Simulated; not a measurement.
The einsteinium ion Es+, configuration [Rn] 5f9 7s1 7p2 (not the ground configuration). Method: Dirac Kohn-Sham, BLYP, spin-unpolarised, spherical densities, point nucleus; open shells are shared between the two j in proportion to 2j + 1; computed with a radial shooting solver on a logarithmic mesh with Libxc functionals.

Spin-orbit splittings of the eigenvalues, e(l+1/2) - e(l-1/2), with zeta = 2 splitting/(2l+1) and mean radii in bohr:

shell  occ.  splitting (eV)  zeta (eV)  <r> j=l-1/2  <r> j=l+1/2
2p        6            5559       3706      0.04023      0.05148
3p        6            1306      870.4       0.1228       0.1430
3d       10           252.3      100.9       0.1227       0.1285
4p        6           352.9      235.2       0.2808       0.3193
4d       10           62.86      25.14       0.3133       0.3243
4f       14           17.35      4.957       0.3076       0.3129
5p        6           90.89      60.59       0.5956       0.6762
5d       10           13.53      5.414       0.7396       0.7668
5f        9           2.003     0.5724        1.050        1.078
6p        6           15.50      10.33        1.379        1.617
7p        2           1.846      1.231        3.692        4.283

Time and hardware: the run behind this took 0.22 s on one thread (processor not recorded).
